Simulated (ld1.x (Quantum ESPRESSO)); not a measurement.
## U (Z = 92) PAW: all-electron and pseudo phase curves

U, PAW, made with ld1.x (Quantum ESPRESSO) 7.5 (PBE, scalar-relativistic). Core [Xe] 4f14 5d10, reference 5f3 6s2 6p6 6d1 7s2 7p0. Waves: 6s (bound): rcut 1.85, rcutus 2.00 bohr; 7s (bound): rcut 1.85, rcutus 2.00 bohr; 6p (bound): rcut 2.75, rcutus 3.50 bohr; 7p (bound, empty): rcut 2.75, rcutus 3.50 bohr; 6d (bound): rcut 2.20, rcutus 2.80 bohr; 6d channel at 3.8 Ry: rcut 2.20, rcutus 2.80 bohr; 5f (bound): rcut 1.45, rcutus 1.80 bohr; 5f channel at 1.05 Ry: rcut 1.45, rcutus 1.80 bohr. Local part: all-electron potential smoothed inside 1.90 bohr (lloc = -1). Core correction: Bessel-smoothed model core inside 1.05 bohr. Augmentation charge: BESSEL, radius 1.65 bohr.

The phase is arctan(r·u′/u) with u = r·R(r), unwrapped; energies in Ry, scanned from -6 to 5 Ry. A pole is an energy at which the radial function vanishes at the test radius. The pseudo phase is shifted by a multiple of π to meet the all-electron one at the reference energy, and phase errors are pseudo minus all-electron; the curves can meet again beyond the range given. Levels narrower than the energy grid can be missing from the lists of poles.

| channel | radius (bohr) | reference energy (Ry) | poles, all-electron | poles, pseudo | unbroken range about the reference energy with phases within 0.05 rad | phase error 1 Ry above the reference energy (rad) |
| --- | --- | --- | --- | --- | --- | --- |
| s | 3.80 | -0.31 | -3.50, 0.76 | -3.50, 0.75, 2.22 | below 1.8 | -0.001 |
| p | 3.80 | -0.08 | -1.67, 1.86 | -1.66, -1.05, 1.05 | -0.7 to 0.1 | -0.189 |
| d | 3.80 | -0.17 | 0.23, 3.65 | 0.23, 3.65 | below 1.6 | -0.003 |
| f | 3.80 | -0.25 | -0.21, 2.33 | -0.21, 2.33 | the whole range | +0.000 |

The ghost test of this file was not conclusive. Its overlap operator is not positive definite in a basis up to 400 Ry (lowest eigenvalue p -0.44), so the file is unfit for use: the generalised eigenproblem breaks down once the basis is large enough, and its test numbers describe a broken file.

Phases in the s channel:

```csv
E (Ry),all-electron,pseudo
-6.00,1.457,1.457
-5.74,1.454,1.454
-5.48,1.451,1.451
-5.22,1.448,1.448
-4.96,1.444,1.444
-4.70,1.440,1.440
-4.44,1.435,1.435
-4.18,1.429,1.429
-3.92,1.422,1.422
-3.66,1.410,1.410
-3.40,-1.717,-1.717
-3.14,-1.733,-1.733
-2.88,-1.744,-1.744
-2.62,-1.756,-1.756
-2.36,-1.770,-1.770
-2.10,-1.788,-1.788
-1.84,-1.810,-1.810
-1.58,-1.841,-1.841
-1.32,-1.887,-1.887
-1.06,-1.963,-1.963
-0.80,-2.112,-2.112
-0.54,-2.518,-2.518
-0.28,-3.645,-3.645
-0.02,-4.326,-4.326
0.24,-4.545,-4.546
0.50,-4.648,-4.649
0.76,-4.712,-4.714
1.02,-4.761,-4.764
1.28,-4.804,-4.810
1.54,-4.849,-4.863
1.80,-4.903,-4.952
2.06,-4.981,-5.709
2.32,-5.119,-7.977
2.58,-5.449,-8.180
2.84,-6.396,-8.542
3.10,-7.235,-9.615
3.36,-7.516,-10.433
3.62,-7.637,-10.683
3.88,-7.704,-10.792
4.14,-7.748,-10.854
4.40,-7.779,-10.894
4.66,-7.804,-10.923
4.92,-7.824,-10.946
```

Run time: the run behind this took 2.9 s on one thread (processor not recorded).
